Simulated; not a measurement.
Start from `CO[SiH2][AlH2]` and change one atom or group to get `CO[SiH2]OC`.

PBE0-D4/def2-TZVP geometries, multiplicity 1. Each molecule was computed in one conformer, which needn't be the lowest.

```json
{"property": "HOMO energy (ωB97M-V/def2-TZVPP) / eV", "`CO[SiH2][AlH2]`": "-9.43"}
{"property": "LUMO energy (ωB97M-V/def2-TZVPP) / eV", "`CO[SiH2][AlH2]`": "-0.38"}
{"property": "size of the dipole moment (B3LYP/def2-TZVPP) / D", "`CO[SiH2][AlH2]`": "0.84"}
{"property": "size of the dipole moment (PBE/def2-TZVPP) / D", "`CO[SiH2][AlH2]`": "0.82"}
{"property": "HOMO energy (PBE/def2-TZVPP) / eV", "`CO[SiH2][AlH2]`": "-6.33"}
{"property": "LUMO energy (B3LYP/def2-TZVPP) / eV", "`CO[SiH2][AlH2]`": "-2.21"}
```

(1) What does the change do to each property? (An estimate is asked.)

Results:

(1) Computed: 
```json
{"property": "HOMO energy (ωB97M-V/def2-TZVPP) / eV", "`CO[SiH2]OC`": "-10.67", "shift": "-1.24"}
{"property": "LUMO energy (ωB97M-V/def2-TZVPP) / eV", "`CO[SiH2]OC`": "2.48", "shift": "2.86"}
{"property": "size of the dipole moment (B3LYP/def2-TZVPP) / D", "`CO[SiH2]OC`": "1.08", "shift": "0.24"}
{"property": "size of the dipole moment (PBE/def2-TZVPP) / D", "`CO[SiH2]OC`": "1.08", "shift": "0.26"}
{"property": "HOMO energy (PBE/def2-TZVPP) / eV", "`CO[SiH2]OC`": "-6.68", "shift": "-0.35"}
{"property": "LUMO energy (B3LYP/def2-TZVPP) / eV", "`CO[SiH2]OC`": "0.65", "shift": "2.86"}
```

With PBE0 the HOMO falls by 0.82 eV and the LUMO rises by 2.95 eV, so the gap widens by about 3.77 eV. PBE moves the HOMO by -0.35 eV and ωB97M-V by -1.24 eV. The zero-point energy changes by 79.3 kJ/mol with +6 modes. Dipoles are sizes alone; their direction can turn.

B3LYP here is the variant with VWN-RPA as its local correlation; programs differ in this.

Positive LUMOs are unbound, so they and the gaps depend on the basis.

Wall times of runs on species here (11 to 13 atoms): PBE0-D4/def2-TZVPP single point (2 runs), 3.3 to 4.8 s each; B97M-V/def2-TZVPP single point (2 runs), 8.5 to 17 s each; wB97M-V/def2-TZVPP single point (2 runs), 11 to 20 s each; PBE0-D4/def2-TZVP relaxation (2 runs), 53 to 75 s each; PBE0-D4/def2-TZVP vibrational analysis (2 runs), 3.4 to 3.5 min each. They ran on 2 to 4 threads of Arm Neoverse V1 or Intel Xeon Platinum 8259CL. The hosts were shared, so the times are rough. The program was a development build.
